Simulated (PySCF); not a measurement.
C₃H₅ClOSi, SMILES C1=C[Si@H](CO1)Cl. Atoms are numbered in the order given.

```xyz
11

Cl    -1.9497    -0.7383     0.6601
Si    -0.3650    -0.2808    -0.6252
C      1.2691    -0.9546    -0.1274
C      2.0378     0.0948     0.2453
O      1.6087     1.3691     0.1809
C      0.2788     1.5039    -0.3708
H     -0.8745    -0.5644    -1.9902
H      1.6435    -1.9747    -0.0495
H      3.0607     0.0358     0.6322
H     -0.3200     2.1077     0.3277
H      0.3630     2.0609    -1.3190
```
Charge 0, spin multiplicity 1.

Geometry optimised at B3LYP-D3(BJ)/def2-SVP. The structure was generated by enumeration; whether it is a known compound was not checked. One conformer was computed; it need not be the lowest.

Two levels are set side by side: PBE/pcSseg-1 (PySCF) and PBE0/pcSseg-1 (PySCF). GIAO shifts against H2O (¹⁷O), HCl (³⁵Cl), TMS (²⁹Si), TMS (¹H), TMS (¹³C) at the same level; non-relativistic, no solvent, atoms listed together averaged. Without spin–orbit terms, shifts of atoms bonded to Cl or Br come out too high at both levels. Differences are taken from unrounded values.

```json
[
 {"quantity": "δ(³⁵Cl) of Cl1 (ppm)", "PBE": "54.9"},
 {"quantity": "δ(²⁹Si) of Si2 (ppm)", "PBE": "18.9"},
 {"quantity": "δ(¹³C) of C3 (ppm)", "PBE": "95.6"},
 {"quantity": "δ(¹³C) of C4 (ppm)", "PBE": "175.1"},
 {"quantity": "δ(¹⁷O) of O5 (ppm)", "PBE": "190.4"},
 {"quantity": "δ(¹³C) of C6 (ppm)", "PBE": "68.7"},
 {"quantity": "δ(¹H) of H7 (ppm)", "PBE": "6.34"},
 {"quantity": "δ(¹H) of H8 (ppm)", "PBE": "5.26"},
 {"quantity": "δ(¹H) of H9 (ppm)", "PBE": "7.49"},
 {"quantity": "δ(¹H) of H10, H11 (ppm)", "PBE": "4.22"}
]
```

**Question.** These are the PBE values. What does PBE0 give? (The exact figures need the calculation; the answer reports its results.)

**Answer.** 
```
quantity                  PBE0  PBE minus PBE0
-----------------------  -----  --------------
δ(³⁵Cl) of Cl1 (ppm)      35.3            19.7
δ(²⁹Si) of Si2 (ppm)      18.8             0.1
δ(¹³C) of C3 (ppm)        96.9            -1.2
δ(¹³C) of C4 (ppm)       179.7            -4.7
δ(¹⁷O) of O5 (ppm)       168.4            22.0
δ(¹³C) of C6 (ppm)        66.0             2.7
δ(¹H) of H7 (ppm)         6.10            0.25
δ(¹H) of H8 (ppm)         5.33           -0.07
δ(¹H) of H9 (ppm)         7.58           -0.09
δ(¹H) of H10, H11 (ppm)   4.14            0.08
```

Rough cost on one machine, each run with all the roots and properties that it gave: PBE0 against PBE within a factor of 2.
